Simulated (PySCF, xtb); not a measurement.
Si(Cl)2(Me)(SiH3) (CH6Cl2Si2), SMILES C[Si]([SiH3])(Cl)Cl.

xtb with GFN2-xTB at its own geometry gives an orbital gap of 4.48 eV and a dipole moment of 2.10 D.

Coordinates come from a TPSSh-D3(BJ)/def2-SVP optimisation.

What does PySCF with HF/def2-TZVP give? (Estimate from the structure and the level; the computed values follow.)

gap 13.81 eV (levels -10.90 and 2.92 eV), dipole 2.26 D.
